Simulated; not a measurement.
**Ligand exchange: CHBrI2 + BH2I → CHI3 + BH2Br**

Species: CHBrI2 (bromodiiodomethane) `BrC(I)I`, singlet; BH2I `BI`, singlet; CHI3 (iodoform) `IC(I)I`, singlet; BH2Br `BBr`, singlet. The partners trade Br for I: C–Br and B–I bonds give way to C–I and B–Br.

Shapes, held fixed at every level: PBE0-D4/def2-TZVP. Programs: an electronic-structure code. The zero-point and thermal change to 298 K, harmonic and unscaled (PBE0-D4/def2-TZVP), is +0.4 kJ/mol.

(1) Estimate ΔH(298 K) of this reaction.

Results:

(1) The highest level, CCSD(T)/def2-TZVPP, gives ΔH(298 K) = -24.4 kJ/mol; the levels span -25.3 to -20.2. The column of differences is taken from that level and isn't an error. No measured value is set beside it here. For atoms past krypton def2 sets carry core potentials with scalar relativity. Relativity is left out for Br unless named. Correlated rows may include outer-core shells of Br, I, which these sets cover unevenly. Core time is wall time times threads, on shared x86 and Arm servers, and rough.

```
                level                    kind  ΔH(298 K) (kJ/mol)  less CCSD(T)/def2-TZVPP core time (sum over the molecules)
     SPW92/def2-TZVPP                     LDA               -20.2                     +4.2                               17 s
    PBE-D4/def2-TZVPP                     GGA               -22.0                     +2.4                               30 s
 r2SCAN-D4/def2-TZVPP                meta-GGA               -22.5                     +1.9                               68 s
r2SCAN0-D4/def2-TZVPP           global hybrid               -22.8                     +1.6                               71 s
   wB97M-V/def2-TZVPP  range-separated hybrid               -25.3                     -0.9                            2.5 min
   wB97X-V/def2-TZVPP  range-separated hybrid               -24.3                     +0.1                              100 s
     CCSD(T)/def2-SVP   coupled cluster or CI               -24.6                     -0.2                               98 s
   CCSD(T)/def2-TZVPP   coupled cluster or CI               -24.4                      0.0                             37 min
```

Time and hardware: 36 timed runs behind this (inputs of 4 to 5 atoms) took 0.35 s to 4.8 min of wall time each (median 4.3 s), on 2 to 4 threads of Arm Neoverse V1 (where recorded). Of these: PBE-D4/def2-TZVPP single point (4 runs), 0.6 to 3.7 s each; r2SCAN-D4/def2-TZVPP single point (4 runs), 1.4 to 8 s each; CCSD(T)/def2-SVP single point (4 runs), 0.45 to 14 s each; wB97X-V/def2-TZVPP single point (4 runs), 1.7 to 12 s each; PBE0-D4/def2-TZVP vibrational analysis (4 runs), 7.5 s to 2.7 min each; CCSD(T)/def2-TZVPP single point (4 runs), 2.2 s to 4.8 min each. The times give a sense of scale, and aren't a controlled comparison. Some hosts were shared with other jobs. The program was a development build.
